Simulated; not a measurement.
Program: an electronic-structure code.

The input (input.yaml):

```yaml
crystal:
  periodic: [false, false, false]
  atoms:
    - { symbol: B, position_ang: [-0.012489, 0.465404, 0.154069] }
    - { symbol: Cl, position_ang: [-0.032134, 0.94806, 1.839251] }
    - { symbol: F, position_ang: [1.125553, 0.318396, -0.484615] }
    - { symbol: F, position_ang: [-1.136492, 0.261529, -0.493802] }
    - { symbol: H, position_ang: [0.111493, -2.466155, 0.500973] }
    - { symbol: H, position_ang: [0.137511, 0.565404, 0.154069] }
basis:
  gaussian: { orbitals: def2-SVP }
hamiltonian:
  xc: b3lyp
  dispersion: d4
neb:
  order_check: false
  images: 9
  f_tol: 0.03
  max_iterations: 3
  final_atoms:
    - { symbol: B, position_ang: [0.00452494, -0.33014102, -0.57112802] }
    - { symbol: Cl, position_ang: [-0.03885884, -0.10338077, 2.52820747] }
    - { symbol: F, position_ang: [1.13870186, 0.32780201, -0.69318182] }
    - { symbol: F, position_ang: [-1.12040664, 0.33485589, -0.73211558] }
    - { symbol: H, position_ang: [-0.00157924, -1.51876962, -0.39743912] }
    - { symbol: H, position_ang: [0.13541992, -1.38096849, 2.59195607] }
  initial_path: idpp
```

Command:

```bash
$ dft run input.yaml --threads 2 --pin off --max-ram 3072MiB --backend cpu --events-out ev --progress --plain --runs-dir out
```

Question: What happens when this is run, and what is wrong with the input?

Answer: The last atom was typed 0.18 Å from the first. The program accepted the input, but its numbers aren't properties of this system. It did not converge within its limit.

```
WARN: NEB end point (image 0): max|allowed force component| = 1.386e3 eV/Å (the criterion of neb.relax_end_points is 1.000e-2). That is over neb.f_tol: it is no minimum, so the barrier can be far off. Relax it first
NEB end point (image 10): max|allowed force component| = 5.597e-3 eV/Å (the criterion of neb.relax_end_points is 1.000e-2)
NEB iter   1: max|band force component| = 8.411e1 eV/Å  barrier→ = 0.0000 eV  barrier← = 207.0705 eV  Δτ_max = 0.2000 Å  (342 SCF iters)
NEB iter   2: max|band force component| = 5.854e0 eV/Å  barrier→ = 0.0000 eV  barrier← = 207.0705 eV  Δτ_max = 0.2000 Å  (319 SCF iters)
NEB iter   3: max|band force component| = 7.370e0 eV/Å  barrier→ = 0.0000 eV  barrier← = 207.0705 eV  Δτ_max = 0.1021 Å  (299 SCF iters)
Error: NEB band did not converge after 3 iterations: max|band force component| = 7.37e0 eV/Å (threshold 3.0e-2); raise `neb.max_iterations` in a new run, which can start from the last band evaluated (`neb.initial_path`, with `crystal.atoms` and `neb.final_atoms` set to its first and last images), …
```

Cost: the B3LYP-D4/def2-SVP path search behind this (6 atoms in its input) lasted 49 s of wall time on 2 threads of Intel Xeon Platinum 8375C (Ice Lake), with a peak memory of 0.16 GiB. The host was shared, so the time is rough. The program was a development build.
